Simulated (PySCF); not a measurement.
Removing the step error of a finite difference

System: CH3BBrFO (SMILES COB(F)Br), singlet, geometry from GFN2-xTB. Level: PBE/6-31G, polarisability run with PySCF. Sums are taken with unrounded values, so a last digit can differ.

Second differences of the energy in a field along z gave a polarisability along z of 41.855 bohr³ at step 0.005 and 41.949 bohr³ at step 0.02 (atomic units).

Task: Extrapolate to zero step.

Result: The leading error of a symmetric difference goes as h², so A(h) = A0 + c h². Then c = (41.949 - (41.855))/(0.02² - 0.005²) = 251 (atomic units) and A0 = 41.855 - c × 0.005² = 41.849 bohr³. The analytic value from the same program and level is 41.849 bohr³: the smaller step missed it by 0.006, the extrapolation by 0.000.
